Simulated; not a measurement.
The numbers below are computed, except where a source is named.
Polarisability of the lawrencium ion Lr+, [Rn] 5f14 7s2, at imaginary frequency. Code: a radial shooting solver on a logarithmic mesh with Libxc functionals. Model: scalar-relativistic Kohn-Sham, PBE, spin-unpolarised, spherical densities, finite nucleus; Fermi nuclear charge, rms radius 5.95 fm (estimated from 0.836 A^(1/3) + 0.57 fm). Response by self-consistent Sternheimer equations with the Hartree and adiabatic LDA kernel, the relativistic mass of each level held fixed and spin-orbit coupling left out.

| w (hartree) | alpha1(iw) (bohr^3) | alpha2(iw) (bohr^5) |
|---|---|---|
| 0.00266 | 48.05 | 679.3 |
| 0.0143 | 47.89 | 674.7 |
| 0.0360 | 47.02 | 650.4 |
| 0.0697 | 44.43 | 585.1 |
| 0.118 | 39.10 | 476.3 |
| 0.186 | 31.18 | 353.3 |
| 0.280 | 22.56 | 245.2 |
| 0.413 | 15.33 | 160.4 |
| 0.605 | 10.19 | 98.63 |
| 0.892 | 6.760 | 56.93 |
| 1.35 | 4.392 | 30.80 |
| 2.12 | 2.660 | 15.30 |
| 3.59 | 1.393 | 6.568 |
| 6.94 | 0.5512 | 2.144 |
| 17.5 | 0.1243 | 0.3989 |

Static values: alpha1 = 48.05 bohr^3 (7.121 angstrom^3; uncoupled 82.74), alpha2 = 679.5 bohr^5, alpha3 = 7001 bohr^7. C6 = 493.6, C8 = 29140, triple-dipole C9 = 16290 atomic units. One-pole (London) frequency 4 C6 / (3 alpha1^2) = 0.285 hartree, against 0.420 for minus the highest occupied eigenvalue.

Run time: the run behind this took 1.4 s on one thread (processor not recorded).
